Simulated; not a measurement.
C6H9ClGe⁺, that is GeCl(vinyl)3 with one electron fewer. Charge 1, multiplicity 2. Geometry B3LYP-D4/def2-SVP, that of the neutral singlet; atoms count from 1.

```
atom   x (Å)   y (Å)   z (Å)
 Ge1  -0.006  -0.003   0.000
 Cl2   1.370   1.610  -0.577
  C3  -0.962   0.600   1.586
  C4  -0.764   1.785   2.172
  H5  -1.703  -0.092   2.007
  H6  -0.034   2.502   1.783
  H7  -1.324   2.089   3.064
  C8   1.081  -1.577   0.367
  C9   2.414  -1.602   0.275
 H10   0.544  -2.487   0.667
 H11   2.985  -0.716  -0.020
 H12   2.990  -2.509   0.491
 C13  -1.211  -0.292  -1.503
 C14  -1.150   0.389  -2.651
 H15  -1.979  -1.067  -1.375
 H16  -0.402   1.171  -2.814
 H17  -1.850   0.199  -3.473
```

**Question.** Estimate the Mulliken populations from the PBE0/def2-TZVP orbitals of the program.

**Answer.** 
```
atom  charge (e)  spin (α − β)
 Ge1        0.53         -0.03
 Cl2       -0.26          0.00
  C3       -0.19          0.15
  C4       -0.14          0.21
  H5        0.19         -0.01
  H6        0.19         -0.01
  H7        0.19         -0.01
  C8       -0.19          0.15
  C9       -0.14          0.22
 H10        0.19         -0.01
 H11        0.19         -0.01
 H12        0.19         -0.01
 C13       -0.19          0.15
 C14       -0.14          0.21
 H15        0.19         -0.01
 H16        0.19         -0.01
 H17        0.19         -0.01
```
Mulliken values depend strongly on the basis.

**Question.** Where does the spin sit?

**Answer.** Summed by element: Ge -0.03, Cl 0.00, C 1.10, H -0.06, of 1 unpaired in all. Largest on single atoms: C9 0.22, C4 0.21, C14 0.21.

**Question.** And the Mayer bond orders between heavy atoms (over 0.3)?

**Answer.** Ge1–Cl2 1.10 (2.20 Å); Ge1–C3 0.91 (1.95 Å); Ge1–C8 0.91 (1.95 Å); Ge1–C13 0.91 (1.95 Å); C3–C4 1.68 (1.34 Å); C8–C9 1.67 (1.34 Å); C13–C14 1.68 (1.34 Å).
